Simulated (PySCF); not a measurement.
## Which functional comes closest?

Molecule: SMILES N#CC1CCCC1, C$_{6}$H$_{9}$N.

Cartesian coordinates in Å; atom numbers follow the order of the lines, from 1:
```xyz
16

N     2.781    0.729   -1.206
C     2.013    0.571   -0.354
C     1.026    0.368    0.702
C    -0.178    1.341    0.570
C    -1.294    0.488   -0.024
C    -1.103   -0.855    0.673
C     0.413   -1.064    0.648
H     1.549    0.536    1.657
H     0.066    2.233   -0.022
H    -0.464    1.683    1.577
H    -2.293    0.925    0.127
H    -1.146    0.374   -1.111
H    -1.463   -0.786    1.713
H    -1.650   -1.681    0.195
H     0.713   -1.558   -0.288
H     0.779   -1.693    1.472
```

Geometry PBE0-D3(BJ)/def2-SVP throughout; GIAO in PySCF 2.14.0 with density-fitted response routines, gas phase, one conformer, non-relativistic; equivalent atoms averaged; basis pcSseg-1.

Reference values (measured; solution, not stated per compound (mostly CDCl3 or CCl4); Pretsch, Buehlmann, Badertscher, Structure Determination of Organic Compounds, 4th ed. (2009)): δ(C3) = 27.0 ppm, δ(C4/C7) = 30.5 ppm, δ(C5/C6) = 24.2 ppm. Computed shifts are taken against TMS, calculated as an isolated molecule at each level.

How do the functionals BLYP, BP86, OPBE, KT2, KT3, PBE0, B97-2, BHandHLYP perform against the reference? Times are CPU seconds on shared hosts with different chips, so compare them loosely; the GGAs took longer than the global hybrids here, which isn't the general rule, and the cause wasn't traced.

Answers


```
functional           kind    C3  C4/C7  C5/C6  mean abs. error C  core-s
      BLYP            GGA  28.7   37.5   32.3                5.6      43
      BP86            GGA  28.3   36.5   31.4                4.8      44
      OPBE            GGA  27.7   34.6   30.2                3.6      43
       KT2            GGA  27.7   35.8   30.8                4.2      47
       KT3            GGA  28.1   35.6   30.9                4.3      43
      PBE0  global hybrid  26.4   34.6   29.7                3.4      15
     B97-2  global hybrid  26.5   34.6   29.9                3.4      16
 BHandHLYP  global hybrid  24.7   33.9   28.9                3.5      30
```

For ¹³C the closest is PBE0 (3.4 ppm, with B97-2, BHandHLYP, OPBE practically level) and the furthest BLYP (5.6 ppm). One molecule is a small sample, and vibrational and solvent effects are absent from the calculation.
